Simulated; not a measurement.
Input file for `C[CH2][In-]([CH2]C)([CH2]C)[O+](C)C`:

```yaml
crystal:
  periodic: [false, false, false]
  atoms:
    - {symbol: C, position_ang: [-0.429565, -0.303558, -3.527680]}
    - {symbol: C, position_ang: [-0.927716, -0.718020, -2.146179]}
    - {symbol: In, position_ang: [0.474732, -0.229338, -0.541530]}
    - {symbol: C, position_ang: [1.597804, -1.778347, 0.515256]}
    - {symbol: C, position_ang: [2.557000, -1.260557, 1.580084]}
    - {symbol: C, position_ang: [1.077784, 1.863454, -0.357198]}
    - {symbol: C, position_ang: [-0.062066, 2.848471, -0.589262]}
    - {symbol: O, position_ang: [-1.285432, -0.045562, 1.164432]}
    - {symbol: C, position_ang: [-2.187170, -1.127879, 1.258673]}
    - {symbol: C, position_ang: [-0.925665, 0.476077, 2.426029]}
    - {symbol: H, position_ang: [0.492502, -0.825364, -3.801994]}
    - {symbol: H, position_ang: [-0.212434, 0.767880, -3.575342]}
    - {symbol: H, position_ang: [-1.159731, -0.516995, -4.317045]}
    - {symbol: H, position_ang: [-1.866871, -0.200673, -1.920679]}
    - {symbol: H, position_ang: [-1.149547, -1.789602, -2.131097]}
    - {symbol: H, position_ang: [0.873304, -2.473714, 0.954275]}
    - {symbol: H, position_ang: [2.142875, -2.363162, -0.233321]}
    - {symbol: H, position_ang: [3.305905, -0.586147, 1.154976]}
    - {symbol: H, position_ang: [2.037355, -0.693472, 2.358880]}
    - {symbol: H, position_ang: [3.101498, -2.067687, 2.084755]}
    - {symbol: H, position_ang: [1.535844, 2.021591, 0.624935]}
    - {symbol: H, position_ang: [1.879899, 2.038543, -1.082487]}
    - {symbol: H, position_ang: [-0.496057, 2.732837, -1.586748]}
    - {symbol: H, position_ang: [0.258887, 3.892990, -0.497694]}
    - {symbol: H, position_ang: [-0.880930, 2.701969, 0.122149]}
    - {symbol: H, position_ang: [-3.110610, -0.811029, 1.755505]}
    - {symbol: H, position_ang: [-1.743555, -1.959497, 1.818488]}
    - {symbol: H, position_ang: [-2.414316, -1.452965, 0.244305]}
    - {symbol: H, position_ang: [-0.439909, -0.289055, 3.042514]}
    - {symbol: H, position_ang: [-0.231767, 1.297558, 2.253720]}
    - {symbol: H, position_ang: [-1.812036, 0.851255, 2.949250]}
basis:
  gaussian: {orbitals: def2-SVP}
correlation: {method: ccsd_t}
```

```sh
$ dft run in.yaml --threads 11 --pin off --events-out ev --progress --plain --backend cuda
```

Output of the program, abridged:

```
Functional definition: HF
2725 factors; integrals over basis functions are off by at most 1.5e-3 eV
mean field evaluation 1: about -15745.9396 eV, gradient 4.8e1 eV
mean field evaluation 2: about -15745.9599 eV, gradient 4.8e1 eV
mean field evaluation 4: about -15752.6731 eV, gradient 5.2e0 eV
mean field evaluation 8: about -15752.7633 eV, gradient 6.0e-2 eV
mean field evaluation 16: about -15752.7441 eV, gradient 9.5e-1 eV
mean field -15752.76329697 eV, -578.9033735571 hartree, gradient 1.7e-6 eV, S^2 0.000000; 0 other end points of the search recorded, 0 dependent functions left out
13 core orbitals not correlated: weight in the atoms' cores, before any rotation towards them, 1.000 or more for the frozen orbitals, at most 0.000 for the correlated occupied ones
reference -15752.76329697 eV, -578.9033735571 hartree; 36, 36 occupied and 208, 208 virtual orbitals, 2725 factors
second order -39.68544963 eV of doubles, -0.00000000 eV of singles
cycle   1  -41.97611179 eV  change    -2.3e0 eV  update   1.3e-1
cycle   2  -43.08271923 eV  change    -1.1e0 eV  update   3.8e-2
cycle   3  -43.27555578 eV  change   -1.9e-1 eV  update   1.6e-2
cycle   4  -43.27826072 eV  change   -2.7e-3 eV  update   4.0e-3
cycle   5  -43.27870178 eV  change   -4.4e-4 eV  update   1.5e-3
cycle   6  -43.27879703 eV  change   -9.5e-5 eV  update   4.3e-4
cycle   7  -43.27861879 eV  change    1.8e-4 eV  update   1.6e-4
cycle   8  -43.27858275 eV  change    3.6e-5 eV  update   5.2e-5
perturbative correction -1.27207532 eV, -0.0467479059 hartree
Total energy: -15797.31395504 eV, -580.5405800439 hartree
```

Run time 5.5 s (11 threads of an AMD EPYC 7R13 on a shared host and a whole NVIDIA H100 80 GB); peak host memory 0.91 GiB.

Correlation energy per correlated electron: -0.619 eV. T1 diagnostic: 0.0089.
